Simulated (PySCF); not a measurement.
Isomers of C7H7OPS.

All values: PBE0/pcSseg-1 (PySCF) at GFN2-xTB geometries, gas phase, one conformer each.

Question: Rank by dipole moment, lowest first.
A. `[CH:1]#[C:2][c:3]1[s:4][c:5]([CH3:6])[p:7][c:8]1[O:9][CH3:10]` with P7–C8–O9–C10 -1°
B. `[CH3:1][S:2][c:3]1[cH:4][cH:5][p:6][cH:7][c:8]1[CH:9]=[O:10]` with C1–S2–C3–C4 -85°, C7–C8–C9–O10 5°
C. `[CH:1]#[C:2][c:3]1[p:4][c:5]([CH3:6])[o:7][c:8]1[S:9][CH3:10]` with O7–C8–S9–C10 -7°
D. `[CH3:1][S:2][c:3]1[cH:4][cH:5][c:6]([CH:7]=[O:8])[p:9][cH:10]1` with C1–S2–C3–C4 -1°, C5–C6–C7–O8 180°

Answer: A (1.28 D), C (3.16 D), B (3.66 D), D (5.83 D).

Question: Rank by the highest Hirshfeld charge on any atom, lowest value first.
A. `[CH3:1][S:2][c:3]1[cH:4][cH:5][c:6]([CH:7]=[O:8])[p:9][cH:10]1` with C1–S2–C3–C4 -1°, C5–C6–C7–O8 180°
B. `[CH:1]#[C:2][c:3]1[p:4][c:5]([CH3:6])[o:7][c:8]1[S:9][CH3:10]` with O7–C8–S9–C10 -7°
C. `[CH:1]#[C:2][c:3]1[s:4][c:5]([CH3:6])[p:7][c:8]1[O:9][CH3:10]` with P7–C8–O9–C10 -1°
D. `[CH3:1][S:2][c:3]1[cH:4][cH:5][p:6][cH:7][c:8]1[CH:9]=[O:10]` with C1–S2–C3–C4 -85°, C7–C8–C9–O10 5°

Answer: B (+0.092 e), D (+0.116 e), C (+0.131 e), A (+0.147 e).

Question: Rank by the lowest Hirshfeld charge on any atom, highest value first.
A. `[CH3:1][S:2][c:3]1[cH:4][cH:5][p:6][cH:7][c:8]1[CH:9]=[O:10]` with C1–S2–C3–C4 -85°, C7–C8–C9–O10 5°
B. `[CH3:1][S:2][c:3]1[cH:4][cH:5][cH:6][p:7][c:8]1[CH:9]=[O:10]` with C1–S2–C3–C4 -2°, P7–C8–C9–O10 0°
C. `[CH:1]#[C:2][c:3]1[s:4][c:5]([CH3:6])[p:7][c:8]1[O:9][CH3:10]` with P7–C8–O9–C10 -1°

Answer: C (-0.123 e), A (-0.214 e), B (-0.225 e).

All values together:

```tsv
SMILES	μ (D)	HOMO (eV)	LUMO (eV)	lowest IAO charge (e)	highest IAO charge (e)	lowest Hirshfeld charge (e)	highest Hirshfeld charge (e)
C#Cc1sc(C)pc1OC	1.28	-6.22	-1.63	-0.421 (C)	+0.380 (S)	-0.123 (C)	+0.131 (S)
CSc1cccpc1C=O	5.87	-6.76	-2.51	-0.507 (C)	+0.466 (P)	-0.225 (O)	+0.145 (P)
C#Cc1pc(C)oc1SC	3.16	-5.97	-0.92	-0.502 (C)	+0.301 (P)	-0.123 (C)	+0.092 (H)
CSc1ccc(C=O)pc1	5.83	-6.74	-2.42	-0.511 (C)	+0.463 (P)	-0.232 (O)	+0.147 (P)
CSc1ccpcc1C=O	3.66	-6.90	-2.45	-0.496 (C)	+0.399 (P)	-0.214 (O)	+0.116 (P)
```

Conformers: `[CH:1]#[C:2][c:3]1[s:4][c:5]([CH3:6])[p:7][c:8]1[O:9][CH3:10]` with P7–C8–O9–C10 -1°; `[CH3:1][S:2][c:3]1[cH:4][cH:5][cH:6][p:7][c:8]1[CH:9]=[O:10]` with C1–S2–C3–C4 -2°, P7–C8–C9–O10 0°; `[CH:1]#[C:2][c:3]1[p:4][c:5]([CH3:6])[o:7][c:8]1[S:9][CH3:10]` with O7–C8–S9–C10 -7°; `[CH3:1][S:2][c:3]1[cH:4][cH:5][c:6]([CH:7]=[O:8])[p:9][cH:10]1` with C1–S2–C3–C4 -1°, C5–C6–C7–O8 180°; `[CH3:1][S:2][c:3]1[cH:4][cH:5][p:6][cH:7][c:8]1[CH:9]=[O:10]` with C1–S2–C3–C4 -85°, C7–C8–C9–O10 5°.

Time and hardware: 5 timed runs behind this (PBE0/pcSseg-1 NMR shielding; inputs of 17 atoms) took 40 to 94 s of wall time each (median 49 s), on one thread of various Arm Neoverse and Intel Xeon processors (where recorded). Some hosts were shared, so the times are rough.
